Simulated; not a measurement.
Initial-state core-level shifts of neutral americium when its valence configuration changes from [Rn] 5f7 7s2. Calculated with a radial shooting solver on a logarithmic mesh with Libxc functionals: scalar-relativistic Kohn-Sham, BLYP, spin-polarised, spherical densities, finite nucleus; open shells are filled with parallel spins first (spin-orbit coupling, left out, can overturn this in heavy ions); Fermi nuclear charge, rms radius 5.9048 fm. Shifts are changes of the shell-averaged eigenvalues in eV (positive: less bound); the change of the density at the nucleus, which sets a Mossbauer isomer shift, is in e/bohr^3, on a base of 8.757e+06.

valence              2s      3d      4p      5d  density at nucleus
5f7 6d1 7s1      +0.592  +0.569  +0.570  +0.624              -154.7
5f6 7s2 7p1      -7.471  -7.722  -7.680  -7.358              +214.2
5f6 6d1 7s2      -4.805  -5.084  -5.046  -4.686              +146.0
5f6.5 6d0.5 7s2  -2.364  -2.494  -2.479  -2.320               +71.4
5f7 7s1.5 7p0.5  -0.779  -0.777  -0.778  -0.777               -63.2
5f6.5 7s2 7p0.5  -3.631  -3.746  -3.730  -3.596              +102.8

Cost: 7 timed runs behind this needed 0.38 to 0.45 s of wall time each (median 0.4 s), on one thread (processor not recorded).
